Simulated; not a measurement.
Reaction (substitution at a C–Si bond): `C[Si]1(N)C[SiH2]1` + `[NH2][Al]([F])[Cl]` → `C[NH][Al]([F])[Cl]` + `N[SiH]1C[SiH2]1`

Isolated molecules relaxed with PBE0-D4/def2-TZVP; ΔE leaves out vibrations. CBS: MP2 limit from def2 TZ/QZ plus the TZ coupled-cluster correction, frozen cores. DFT in def2-TZVPP. Each species was taken in one conformer, which may not be the lowest. Close contacts that the SMILES don't draw, and that count in the energies: H···Si 1.65 Å in `C[Si]1(N)C[SiH2]1`.

| level | ΔE (eV) |
| --- | --- |
| PBE-D4 | 0.81 |
| r2SCANh-D4 | 0.79 |
| CCSD/def2-SVP | 0.57 |
| SCS-MP2/def2-TZVPP | 0.75 |

(1) What does CCSD(T)/CBS give? (Estimate.)

Largest T1 diagnostic among the species: 0.013.

Results:

(1) The calculation gave: +0.82 eV. The listed levels differ from it by -0.01, -0.03, -0.25, -0.07 eV.

At CCSD(T), def2-SVP lies −0.25 eV from the extrapolated value and def2-TZVPP −0.01 eV. The D4 term adds +0.07 eV with B3LYP and +0.04 eV with PBE0; it sums over pairs of atoms, weighted by their polarisabilities, and B3LYP, whose exchange is more repulsive, gets the larger term.

B3LYP here is the variant with VWN-RPA as its local correlation; programs differ in this.

CCSD(T)/CBS has its own doubt, a few kJ/mol and more with outer-core shells, so smaller differences from it don't rank the levels.

Wall times of runs on species here (6 to 14 atoms): PBE0-D4/def2-TZVPP single point (4 runs), 2.1 to 4.2 s each; CCSD(T)/def2-SVP single point (4 runs), 1.3 to 6 s each; PBE0-D4/def2-TZVP relaxation (4 runs), 14 to 48 s each; CCSD(T)/def2-TZVPP single point (4 runs), 33 s to 7.9 min each. They ran on 2 to 4 threads of various Arm Neoverse and Intel Xeon processors (where recorded). Some hosts were shared, and the program was a development build.
